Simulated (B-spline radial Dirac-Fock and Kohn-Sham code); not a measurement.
In the model described below, an L2 (2p1/2) vacancy in the Cm³⁺ ion in the configuration 1s2 2s2 2p6 3s2 3p6 3d10 4s2 4p6 4d10 4f14 5s2 5p6 5d10 5f7 6s2 6p6, inside a Watson sphere of charge -3 and radius 2.2 Å (a model of the Madelung potential; inside it an electron's potential energy is raised by 19.6 eV), lives for 0.060 fs, which corresponds to a natural width of 10.9 eV. Out of 1000 such holes, about 481 decay by emitting a photon, 232 by a Coster-Kronig transition that moves the hole within the L shell, and the rest by ordinary Auger emission. The strongest X-ray line is Lβ1 (L2-M4) at 19425.2 eV, with 75 % of the radiative rate. The strongest electron group is L2-L3M4 near 293 eV, with 24 % of the non-radiative rate. The Coster-Kronig yields by final subshell (the deeper hole where both stay in the shell) are L3 0.232.

Calculated with a radial finite-basis atomic code, using one-electron (LDA, Dirac) transition rates at Dirac-Fock energies.
